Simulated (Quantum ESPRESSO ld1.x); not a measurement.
Q: These are the eigenvalues of the occupied orbitals of an atom or ion with whole-number occupations (hartree). Method: Dirac Kohn-Sham, PBEsol, spin-unpolarised, spherical densities, point nucleus; computed with ld1.x of Quantum ESPRESSO 7.5.

| orbital | eigenvalue |
|---|---|
| 1s1/2 | -4851.4486 |
| 2s1/2 | -926.0452 |
| 2p1/2 | -894.1392 |
| 2p3/2 | -710.3975 |
| 3s1/2 | -238.9137 |
| 3p1/2 | -224.4816 |
| 3p3/2 | -181.5522 |
| 3d3/2 | -159.3252 |
| 3d5/2 | -150.9008 |
| 4s1/2 | -63.9511 |
| 4p1/2 | -57.3649 |
| 4p3/2 | -45.8700 |
| 4d3/2 | -35.5827 |
| 4d5/2 | -33.5126 |
| 4f5/2 | -19.9597 |
| 4f7/2 | -19.3963 |
| 5s1/2 | -15.8200 |
| 5p1/2 | -13.1623 |
| 5p3/2 | -10.2561 |
| 5d3/2 | -6.3914 |
| 5d5/2 | -5.9565 |
| 6s1/2 | -3.5694 |
| 6p1/2 | -2.7556 |
| 6p3/2 | -2.2409 |
| 5f5/2 | -1.7710 |
| 5f7/2 | -1.7090 |

Which element is it, and in what charge state? The configuration may be excited. Open shells, if any, are shared by 2j + 1.

A: Z = 97, berkelium, charge +4: Bk4+ in [Rn] 5f7. The list shows which subshells hold electrons but not how many an open one holds; the 1s level, -4851.4 hartree, gives Z - s = 98.5 by -(Z - s)^2/2, which with screening and relativity narrows Z to a few neighbours, and the depths of the outer levels then fix element, charge and occupations together.

Run time: the run behind this took 1.4 s (wall time) on one thread (processor not recorded).
